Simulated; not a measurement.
Species: Ni I. Configuration: [Ar] 3d8 4s2. Calculated with a radial shooting solver on a logarithmic mesh with Libxc functionals: non-relativistic Kohn-Sham, TPSS, spin-polarised, spherical densities, point nucleus; open shells are filled with parallel spins first; meta-GGA in the generalised Kohn-Sham scheme.

Unscreened Slater integrals over Kohn-Sham orbitals (eV). They are taken over the spin-up orbitals. Empty in this configuration: 4p.

\begin{tabular}{lr}
integral & value \\ \hline
F0(4s,4s) & 8.7853 \\
F0(4s,3d) & 11.298 \\
G2(4s,3d) & 1.2325 \\
F0(4s,3p) & 11.529 \\
G1(4s,3p) & 0.56288 \\
F0(4s,4p) & 6.8361 \\
G1(4s,4p) & 3.9343 \\
F0(3d,3d) & 25.930 \\
F2(3d,3d) & 11.743 \\
F4(3d,3d) & 7.2603 \\
F0(3d,3p) & 28.371 \\
F2(3d,3p) & 13.224 \\
G1(3d,3p) & 16.340 \\
G3(3d,3p) & 9.8744 \\
F0(3d,4p) & 7.8234 \\
F2(3d,4p) & 1.2381 \\
G1(3d,4p) & 0.52794 \\
G3(3d,4p) & 0.40433 \\
F0(3p,3p) & 31.487 \\
F2(3p,3p) & 15.736 \\
F0(3p,4p) & 7.9066 \\
F2(3p,4p) & 0.90744 \\
G0(3p,4p) & 0.18793 \\
G2(3p,4p) & 0.21017 \\
F0(4p,4p) & 5.7569 \\
F2(4p,4p) & 2.8103 \\
\end{tabular}

Derived for the open shells (J is the average intra-shell exchange parameter used in DFT+U). 3d: Racah B = F2/49 - 5 F4/441 = 0.1573 eV, C = 35 F4/441 = 0.5762 eV, C/B = 3.66, F4/F2 = 0.618, J = (F2 + F4)/14 = 1.357 eV.

Timing: the run behind this needed 0.22 s (wall time) on one thread (processor not recorded).
